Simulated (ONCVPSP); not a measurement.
Which change was made? (Ra, ONCV)

| Property | Result |
| --- | --- |
| Element | Ra |
| Generator | ONCVPSP 4.0.1 |
| Type | optimised norm-conserving Vanderbilt (ONCV) |
| Functional | LDA (Perdew-Wang 92) |
| Relativity | fully relativistic |
| Frozen core | [Xe] 4f14 5d10 |
| Valence charge | 10 |
| Reference configuration | 6s2 6p6 6d1 7s1 |
| Partial waves | 6s+7s: rc 2.95 bohr, ncon 4, nbas 7, qcut 3.1 1/bohr, 2 projectors; 6p: rc 3.15 bohr, ncon 4, nbas 8, qcut 4.3 1/bohr, 3 projectors, debl 3.4 Ha; 6d: rc 3.95 bohr, ncon 5, nbas 8, qcut 2.6 1/bohr, 2 projectors, debl 1.6 Ha |
| Local potential | polynomial inside 2.95 bohr (lpopt 5, dvloc0 0 Ha) |
| Core correction | none |

Open shells are filled in proportion to 2j + 1.

Cutoffs, loose and tight: the cutoffs (Ha) at which the residual kinetic energy of the hardest occupied pseudo-wave falls to 1 and 0.1 mHa per electron. They do not see the model core or the augmentation charge, which bear on the density cutoff. Test errors are all-electron minus pseudo excitation energies from the reference, over the configurations 6s2 6p6 6d0 7s2; 6s2 6p6 6d0 7s1; 6s2 6p6 6d0 7s0; 6s2 6p6 6d1 7s0; variants that change the core or the reference have their own tests. The largest error is taken over the tests solved by every variant that gives reliable tests at all, those not shown here included: 6s2 6p6 6d0 7s1; 6s2 6p6 6d0 7s2; 6s2 6p6 6d1 7s0.

The base gives: outcome: generated; cutoff, loose: 4.5 Ha; cutoff, tight: 8.9 Ha; bound ghosts: none; GHOST(+) flags above zero: p3/2; largest test error (meV): -3.2.

Task: After one change the result is: outcome: generated; cutoff, loose: 4.7 Ha; cutoff, tight: 5.8 Ha; bound ghosts: d3/2; GHOST(+) flags above zero: none; largest test error (meV): -3.8. Which change was it?
A. all radii scaled by about 0.90 (s 2.66, p 2.84, d 3.56 bohr); local potential polynomial inside 2.66 bohr (lpopt 5, dvloc0 0 Ha)
B. all radii scaled by about 1.32 (s 3.90, p 4.16, d 5.22 bohr); local potential polynomial inside 3.90 bohr (lpopt 5, dvloc0 0 Ha)
C. all radii scaled by about 1.21 (s 3.58, p 3.82, d 4.78 bohr); local potential polynomial inside 3.58 bohr (lpopt 5, dvloc0 0 Ha)
D. all radii scaled by about 0.80 (s 2.36, p 2.52, d 3.16 bohr); local potential polynomial inside 2.36 bohr (lpopt 5, dvloc0 0 Ha)

Result: C. The others give: all radii scaled by about 0.90 (s 2.66, p 2.84, d 3.56 bohr); local potential polynomial inside 2.66 bohr (lpopt 5, dvloc0 0 Ha) → outcome: generated; cutoff, loose: 5.7 Ha; cutoff, tight: 16 Ha; bound ghosts: s; GHOST(+) flags above zero: s, p3/2, p1/2; largest test error (meV): -3.1 | all radii scaled by about 1.32 (s 3.90, p 4.16, d 5.22 bohr); local potential polynomial inside 3.90 bohr (lpopt 5, dvloc0 0 Ha) → outcome: generated, projector energies reset by the program; cutoff, loose: 4.6 Ha; cutoff, tight: 5.5 Ha; bound ghosts: none; GHOST(+) flags above zero: none; largest test error (meV): +9.0 | all radii scaled by about 0.80 (s 2.36, p 2.52, d 3.16 bohr); local potential polynomial inside 2.36 bohr (lpopt 5, dvloc0 0 Ha) → outcome: generated; cutoff, loose: 18 Ha; cutoff, tight: 23 Ha; bound ghosts: none; GHOST(+) flags above zero: s, p3/2; largest test error (meV): -2.3.

Run times: 5 timed runs behind this took 9.6 to 12 s of wall time each (median 11 s), on one thread (processor not recorded).
